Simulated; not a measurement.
A basis-limit estimate, worked out

An elementary step of CH₁₁AlN₂, closed shell (CH₈AlN ([CH3][AlH2][NH3]) + NH₃ → AlN₂H₇ ([NH2][AlH2][NH3]) + CH₄; bonds formed: Al1–N6, C2–H7; bonds broken: Al1–C2, H7–N8). “Start” is the structure reached by relaxing down from the saddle towards the reactants; PBE0-D4/def2-TZVP structures. The saddle:

Al1  (-0.393, 0.055, -0.346)
C2  (0.484, -1.984, -0.700)
H3  (0.026, 0.663, -1.770)
H4  (-1.838, -0.446, 0.139)
H5  (-1.366, 2.142, 1.180)
N6  (-1.005, 2.083, 0.234)
H7  (0.960, -1.031, 0.346)
N8  (1.017, 0.018, 1.018)
H9  (-0.324, -2.067, -1.439)
H10  (1.416, -2.112, -1.263)
H11  (0.360, -2.848, -0.037)
H12  (-1.760, 2.334, -0.396)
H13  (-0.273, 2.776, 0.125)
H14  (0.812, -0.109, 2.000)
H15  (1.884, 0.526, 0.912)
(Å)

Basis: def2-TZVPP and def2-QZVPP; cores frozen in the correlated methods.

Energies in eV:

| quantity | saddle | start |
| --- | --- | --- |
| Hartree–Fock, triple zeta (X = 3) | -10751.93388 | -10753.83591 |
| Hartree–Fock, quadruple zeta (X = 4) | -10752.34708 | -10754.24360 |
| MP2 correlation, X = 3 | -21.03602 | -20.49408 |
| MP2 correlation, X = 4 | -22.42733 | -21.87472 |
| CCSD(T) correlation, X = 3 | -23.19416 | -22.72093 |

(1) Work out the barrier at the basis limit: extrapolate Hartree–Fock as E(X) = E∞ + A exp(−7.88 √X) and the MP2 correlation as E(X) = E∞ + B X^−2.97 (the exponents that Neese and Valeev fitted for def2-TZVPP and QZVPP), then add CCSD(T) − MP2 in triple zeta.

T1 diagnostic: at most 0.009.

Answers

(1) Each step is linear, so take the differences first (saddle − start): Hartree–Fock 1.90203 (X = 3) and 1.89652 (X = 4); MP2 correlation -0.54194 and -0.55261; CCSD(T) correlation -0.47323.
Two points give E∞ = E(4) + w [E(4) − E(3)], with w = 1/(exp(7.88 (2 − √3)) − 1) = 0.1377 for Hartree–Fock and w = 1/((4/3)^2.97 − 1) = 0.7407 for the correlation.
Hartree–Fock: 1.89652 + 0.1377 × (-0.00551) = 1.8958 eV.
MP2 correlation: -0.55261 + 0.7407 × (-0.01067) = -0.5605 eV.
CCSD(T) − MP2: -0.47323 − (-0.54194) = 0.0687 eV.
Sum: 1.8958 + (-0.5605) + 0.0687 = 1.4040 eV, or 32.38 kcal/mol. Plain CCSD(T) in triple zeta gives 1.4288 eV, so the larger basis shifts the result by -0.0248 eV.

Labels in which every atom is bracketed show which atoms are joined, not bond orders.

For scale, one of the runs: CCSD(T)/def2-TZVPP, 289 basis functions, launched by `dft run in.yaml --threads 8 --pin off --events-out ev --progress --plain --max-ram 19148MiB`. Time: 95 s of wall clock on 8 CPU threads of an Arm Neoverse V2; the host was shared. Peak host memory: 9 GiB.
